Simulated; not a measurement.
`[CH3][In]([OH])[OH]` + `N=CC=O` → `CC(=N)C=O` + `[OH][InH][OH]`  (formal exchange of groups at a C–In bond)

Computed with an electronic-structure code on PBE0-D4/def2-TZVP structures; ΔE is electronic, products minus reactants. CCSD(T)/CBS is the MP2 limit (def2-TZVPP, def2-QZVPP) plus CCSD(T) − MP2 in def2-TZVPP, frozen cores. DFT in def2-TZVPP. def2 core potentials past Kr. For In outer-core shells are correlated without core-valence functions, which leaves a few kJ/mol of doubt a bond. Each species was taken in one conformer, which may not be the lowest.

`[CH3][In]([OH])[OH]`:

Cartesian coordinates in Å:
```
C -1.518 0.367 0.530
In 0.482 0.007 -0.099
O 2.016 1.204 0.276
O 1.214 -1.525 -1.141
H -2.192 0.298 -0.324
H -1.806 -0.379 1.271
H -1.586 1.361 0.971
H 2.828 0.851 -0.097
H 0.562 -2.184 -1.388
```

`N=CC=O`:

Z-matrix (Å, degrees):
```
C
C 1 1.506
N 1 1.261 2 122.8
H 1 1.092 2 117.3 3 -180.0
O 2 1.200 1 122.0 3 -0.0
H 2 1.108 1 116.5 3 180.0
H 3 1.027 1 108.8 2 0.0
```

`CC(=N)C=O`:

Cartesian coordinates in Å:
```
C 0.400 0.776 0.981
C -0.256 0.189 -0.221
N -1.090 0.829 -0.923
C 0.120 -1.235 -0.580
O -0.348 -1.805 -1.525
H 1.489 0.771 0.869
H 0.059 1.798 1.133
H 0.172 0.183 1.873
H -1.405 0.226 -1.691
H 0.859 -1.731 0.083
```

`[OH][InH][OH]`:

Z-matrix (Å, degrees):
```
In
O 1 1.973
O 1 1.985 2 106.6
H 1 1.692 2 125.3 3 -180.0
H 2 0.961 1 111.0 3 0.1
H 3 0.959 1 114.5 2 -179.9
```

(1) Is it downhill or uphill in electronic energy at CCSD(T)/CBS, and by how much? (Estimate.)

(2) What do these levels give: revPBE-D4, BHLYP-D4, PBE-QIDH, CAM-B3LYP, CCSD(T)/def2-SVP, HF/def2-QZVPP? (Best estimate.)

(3) What do rigid-rotor, harmonic-oscillator terms from PBE0-D4/def2-TZVP frequencies (298.15 K, 1 bar) make of the CCSD(T)/CBS value? (An estimate is asked.)

Largest T1 diagnostic among the species: 0.017.

## Answers

(1) Computed: Uphill: ΔE = +6.9 kJ/mol.

(2) The program gave: revPBE-D4 -2.5, BHLYP-D4 -1.0, PBE-QIDH 0.3, CAM-B3LYP -1.9, CCSD(T)/def2-SVP -6.2, HF/def2-QZVPP -3.8 kJ/mol.

(3) The program gave: ΔZPE = -4.5 kJ/mol, ΔH = +0.6 kJ/mol, ΔS = -21 J/(mol·K), ΔG = +6.7 kJ/mol. Modes under 50 cm⁻¹ make the entropy rough.

Leaving LDA and LC-ωPBE aside and taking each functional with its dispersion term where it has one, the values, not all of them listed here, spread over 16.3 kJ/mol, from B97M-V to B2PLYP. LDA lies −15.1 kJ/mol from PBE without D4. From BLYP to BHLYP (50 % exact exchange), in def2-TZVPP and without D4, ΔE moves by −7.5 kJ/mol. In def2-TZVPP, CCSD(T) changes the Hartree–Fock value by +9.0 kJ/mol (the triples alone add +0.9 kJ/mol) and MP2 changes it by +11.9 kJ/mol.

Wall times of runs on species here (6 to 10 atoms): revPBE-D4/def2-TZVPP single point (4 runs), 1.2 to 3.3 s each; LC-wPBE/def2-TZVPP single point (4 runs), 1.6 to 3.5 s each; BHLYP-D4/def2-TZVPP single point (4 runs), 1.6 to 3.4 s each; B97M-V/def2-TZVPP single point (4 runs), 5.5 to 8 s each; PBE0-D4/def2-TZVP relaxation (4 runs), 14 to 68 s each; PBE0-D4/def2-TZVP vibrational analysis (4 runs), 49 s to 2.7 min each. They ran on 2 to 4 threads of Arm Neoverse V2 or Intel Xeon 6975P-C (where recorded). Some hosts were shared, and the program was a development build.
